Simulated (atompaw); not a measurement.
# Building the PAW (atompaw) potential for hydrogen (H) (PBE, scalar-relativistic).

- Element: H
- Generator: atompaw 4.2.0.5
- Type: PAW
- Functional: PBE
- Relativity: scalar-relativistic
- Frozen core: none
- Valence charge: 1
- Reference configuration: 1s1
- Partial waves: 1s (bound): rc 1.25 bohr; 1s channel at 2.05 Ry: rc 1.25 bohr; 2p channel at 0.35 Ry: rc 1.20 bohr
- Local potential: ultrasoft scheme with l = 2 at 0.5 Ry, radius 1.05 bohr
- Core correction: none
- Augmentation charge: besselshape compensation charge, radius 0.95 bohr; PAW radius 1.25 bohr; waves and projectors: custom rrkj gramschmidtortho

All-electron outer shells of the reference configuration (PBE, scalar-relativistic, ld1.x):

```csv
shell,level (eV),outermost node (bohr),outermost maximum (bohr)
1s,-6.49,–,1.03
```

(1) Estimate the cutoffs (Ry, on a coarse ladder) from which the occupation-weighted sum of valence levels, in a spherical-Bessel basis at the reference potential, stays within 10 and 1 mRy of its value at 400 Ry.

(2) Does the potential have ghost states?

(3) Is the overlap operator S = 1 + Σ q|β⟩⟨β| positive definite (Bessel basis up to 400 Ry)?

Answers

(1) 18 Ry and 25 Ry.

(2) No extra level below or beside the all-electron valence levels (s, p, d, f tested).

(3) Yes: its lowest eigenvalue is 0.81 (p channel).

Cost: the atompaw run behind this took 0.37 s of wall time on one thread (processor not recorded).
